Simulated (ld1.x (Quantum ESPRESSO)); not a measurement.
## BP86 PAW dataset for platinum, scalar-relativistic all-electron reference.

platinum (Pt), PAW, made with ld1.x (Quantum ESPRESSO) 7.5 (BP86, scalar-relativistic). Core [Kr] 4d10 4f14, reference 5s2 5p6 5d9.5 6s0.5 6p0. Waves: 5s (bound): rcut 1.40, rcutus 1.60 bohr; 6s (bound): rcut 1.40, rcutus 1.60 bohr; 5p (bound): rcut 1.50, rcutus 2.00 bohr; 6p (bound, empty): rcut 1.50, rcutus 2.00 bohr; 5d (bound): rcut 1.85, rcutus 2.00 bohr; 5d channel at -0.05 Ry: rcut 1.85, rcutus 2.00 bohr. Local part: all-electron potential smoothed inside 1.50 bohr (lloc = -1). Core correction: Bessel-smoothed model core inside 1.50 bohr. Augmentation charge: BESSEL, radius 1.10 bohr.

All-electron outer shells of the reference configuration (BP86, scalar-relativistic, ld1.x):

```tsv
shell	level (eV)	outermost node (bohr)	outermost maximum (bohr)
4d	-305.72	0.20	0.42
5s	-100.78	0.49	0.87
4f	-68.99	–	0.38
5p	-55.00	0.53	0.98
6s	-5.44	1.14	2.41
5d	-5.41	0.57	1.28
6p	-0.72	1.37	3.69
```

Calculated quality:

```
Largest excitation error                  : -47 meV (all-electron minus pseudo) for 5s2 5p5 5d9 6s1 6p0, out of 7 test configurations
Lowest eigenvalue of the overlap operator : -0.27 (p channel); it is negative, so in a basis up to 400 Ry S is not positive definite and the file is unfit for use
```

The ghost test of this file was not conclusive. Its overlap operator is not positive definite in a basis up to 400 Ry (lowest eigenvalue p -0.27), so the file is unfit for use: the generalised eigenproblem breaks down once the basis is large enough, and its test numbers describe a broken file.

Generation and tests took about 6.2 s on one core of a shared server CPU.
